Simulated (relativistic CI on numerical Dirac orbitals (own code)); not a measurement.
## Electric-dipole lines of Md⁶⁴⁺

Computed by Dirac-Coulomb-Breit CI, KLI orbitals optimised for each configuration, model QED, unscaled Slater integrals (own radial code, finite nucleus).

CI space (outside the closed core [Ar] 3d10): 4s2.4p6.4d, 4s2.4p6.4f, 4s2.4p5.4d2, 4s2.4p5.4d.4f, 4s.4p6.4d2, 4s.4p6.4d.4f, 4s2.4p6.5s, 4s2.4p6.5p, 4p6.4d3, 4p5.4d4, 4p5.4d3.4f, 4s.4p6.4f2, 4s.4p5.4f3, 4p6.4f3. Double excitations out of closed p, d and f shells are left out; levels of such configurations are missing from the list, as are those of other unlisted configurations, and high levels can miss mixing partners.

| λ vac (nm) | Lower | Upper | A (s⁻¹) | gf | Branching (%) |
| --- | --- | --- | --- | --- | --- |
| 1.5453 | 4s2.4p6.4d 2D_3/2 [1] | 4s2.4p5.4d2 2D°_3/2 [95] | 2.75e+13 | 3.94e+00 | 99.9 |
| 1.5544 | 4s2.4p6.4d 2D_5/2 [2] | 4s2.4p5.4d2 2P°_3/2 [118] | 1.76e+13 | 2.55e+00 | 100.0 |
| 1.5559 | 4s2.4p6.4f 2F°_7/2 [24] | 4s2.4p5.4d.4f 2G_9/2 [154] | 1.26e+13 | 4.59e+00 | 77.8 |
| 1.5595 | 4s2.4p6.4d 2D_5/2 [2] | 4s2.4p5.4d2 2F°_7/2 [117] | 1.76e+13 | 5.12e+00 | 100.0 |
| 1.5652 | 4s2.4p6.4d 2D_5/2 [2] | 4s2.4p5.4d2 2D°_5/2 [116] | 1.83e+13 | 4.03e+00 | 100.0 |
| 1.6194 | 4s2.4p6.4d 2D_3/2 [1] | 4s2.4p5.4d2 4G°_5/2 [71] | 4.68e+12 | 1.11e+00 | 99.9 |
| 1.7390 | 4s2.4p5.4d2 2H°_11/2 [13] | 4s.4p6.4d2 2G_9/2 [130] | 9.66e+12 | 4.38e+00 | 56.1 |
| 1.7403 | 4s2.4p5.4d2 2G°_7/2 [6] | 4s.4p6.4d2 4F_5/2 [124] | 1.11e+13 | 3.03e+00 | 61.8 |
| 1.7484 | 4s2.4p5.4d2 4G°_9/2 [9] | 4s.4p6.4d2 4F_7/2 [127] | 9.69e+12 | 3.55e+00 | 54.9 |
| 2.8907 | 4s2.4p6.4d 2D_3/2 [1] | 4s2.4p6.4f 2F°_5/2 [23] | 5.24e+12 | 3.94e+00 | 100.0 |
| 2.9685 | 4s2.4p5.4d2 4F°_5/2 [5] | 4s2.4p5.4d.4f 4G_7/2 [45] | 1.86e+12 | 1.96e+00 | 74.6 |
| 2.9920 | 4s2.4p5.4d2 2G°_7/2 [6] | 4s2.4p5.4d.4f 2H_9/2 [44] | 2.35e+12 | 3.16e+00 | 98.0 |
| 3.0293 | 4s2.4p5.4d2 2H°_11/2 [13] | 4s2.4p5.4d.4f 2I_13/2 [74] | 2.01e+12 | 3.88e+00 | 99.2 |
| 3.0335 | 4s2.4p5.4d2 4G°_9/2 [9] | 4s2.4p5.4d.4f 4H_11/2 [68] | 1.30e+12 | 2.16e+00 | 77.8 |
| 3.0902 | 4s2.4p6.4d 2D_3/2 [1] | 4s2.4p5.4d2 2P°_1/2 [22] | 3.78e+12 | 1.08e+00 | 100.0 |
| 3.0942 | 4s2.4p6.4d 2D_5/2 [2] | 4s2.4p5.4d2 2D°_5/2 [33] | 4.41e+12 | 3.80e+00 | 99.9 |
| 3.1188 | 4s2.4p6.4d 2D_5/2 [2] | 4s2.4p5.4d2 2P°_3/2 [32] | 3.27e+12 | 1.91e+00 | 99.9 |
| 3.1579 | 4s2.4p6.4d 2D_3/2 [1] | 4s2.4p5.4d2 2D°_3/2 [21] | 3.12e+12 | 1.87e+00 | 99.8 |
| 3.2115 | 4s2.4p6.4d 2D_5/2 [2] | 4s2.4p5.4d2 2F°_7/2 [31] | 2.36e+12 | 2.92e+00 | 100.0 |
| 3.2843 | 4s2.4p6.4f 2F°_5/2 [23] | 4s2.4p5.4d.4f 2G_7/2 [97] | 3.88e+12 | 5.02e+00 | 97.2 |

Terms are leading LS components. Brackets give the number of a level in order of energy, since labels repeat. The list gives strong lines, with weight on those to low levels, without lines whose two gauges differ by over a factor of 2.5, among the lowest 200 of 2140 levels, so that lines to higher ones, which can be the strongest, are missing. Levels whose partners in the same complex of configurations lie outside the list can be far off, and so can their lines. Rates are taken at the computed energies, electric ones in the length gauge.

At this charge energies of transitions that change n are usually good to better than 1 %, and those within a shell (Δn = 0) to a few per cent.

LS names give the leading component of a level, which can be under half, so a name can repeat, a term be missing and a line seem to break the LS rules.

Timing: the run behind this took 1.7 s of wall time on one thread of Arm Neoverse V2. The host was shared with other jobs.
